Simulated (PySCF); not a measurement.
**A ladder of Hamiltonians for Fr⁷⁵⁺ (francium, charge +75)**

Occupied: 1s1/2, 2s1/2, 2p1/2, 2p3/2, 3s1/2. Hartree-Fock calculated with PySCF 2.14 in an uncontracted even-tempered set (16 s from 13 bohr⁻², ratio 2.7; 14 p from 15 bohr⁻², ratio 2.7), Gaussian nucleus throughout. NR is non-relativistic, sf-X2C the spin-free one-electron X2C Hamiltonian, X2C adds the bare one-electron spin-orbit term, X2C-SNSO screens it by Boettger's factors, DC is four-component Dirac-Coulomb, and the Gaunt and Breit terms are added at first order (total energies over the DC spinors, levels after relaxing the spinors in that mean field). QED terms are absent. Levels marked empty are virtual spinors of this ion; the basis has s and p functions only, so 3d, which can lie below the n = 4 levels, is absent.

```
Hamiltonian  E (hartree)  E − E(DC) (hartree)  CPU seconds
         NR  -15078.8034            1649.9846          0.2
     sf-X2C  -16673.7689              55.0191         0.15
        X2C  -16720.5801               8.2078         0.15
   X2C-SNSO  -16718.1993              10.5887         0.15
         DC  -16728.7880               0.0000          7.9
   DC+Gaunt  -16703.3827              25.4052           13
   DC+Breit  -16705.5671              23.2209           42
```

| level (eV) | NR | sf-X2C | X2C | X2C-SNSO | DC | DC+Gaunt | DC+Breit |
| --- | --- | --- | --- | --- | --- | --- | --- |
| 1s1/2 | -96978.8 | -108957.9 | -108914.7 | -108916.9 | -109075.6 | -108663.5 | -108690.5 |
| 2s1/2 | -22092.1 | -25593.9 | -25583.2 | -25583.7 | -25608.9 | -25560.9 | -25564.8 |
| 2p1/2 | -21619.8 | -22745.9 | -25003.0 | -24936.7 | -24958.0 | -24875.7 | -24883.1 |
| 2p3/2 | -21619.8 | -22745.9 | -21924.5 | -21942.0 | -21958.0 | -21906.5 | -21914.1 |
| 3s1/2 | -9314.0 | -10424.2 | -10422.3 | -10422.4 | -10428.6 | -10415.6 | -10417.2 |
| 3p1/2 (empty) | -9034.1 | -9490.0 | -10094.1 | -10076.6 | -10082.3 | -10061.1 | -10063.8 |
| 3p3/2 (empty) | -9034.1 | -9490.0 | -9265.0 | -9269.8 | -9273.3 | -9260.0 | -9262.7 |
| 4s1/2 (empty) | -5047.6 | -5493.0 | -5492.3 | -5492.3 | -5494.5 | -5489.8 | -5490.5 |

| interval (eV) | X2C | X2C-SNSO | DC | DC+Gaunt | DC+Breit |
| --- | --- | --- | --- | --- | --- |
| 2p3/2 − 2p1/2 | 3078 | 2995 | 3000 | 2969 | 2969 |
| 3p3/2 − 3p1/2 | 829.1 | 806.8 | 809.0 | 801.2 | 801.1 |

Weight of the small component: 1s1/2 0.112, 2s1/2 0.0268, 2p1/2 0.0267, 2p3/2 0.0233, 3s1/2 0.0105, 3p1/2 0.0104, 3p3/2 0.00948, 4s1/2 0.00507.

Koopmans' value for the highest occupied level at DC+Breit: 10417.2 eV, against an ionisation energy of 10420 ± 100 eV (theoretical estimate listed by NIST; NIST Atomic Spectra Database, ionization energies); the former lacks relaxation, correlation, QED and recoil.

The whole ladder took 66 s of wall time on 1 thread of AMD EPYC 9R45 96-Core Processor (shared host), launched as `OMP_NUM_THREADS=1 python relrun2.py TASK.json OUT` (a driver that calls PySCF for each Hamiltonian).
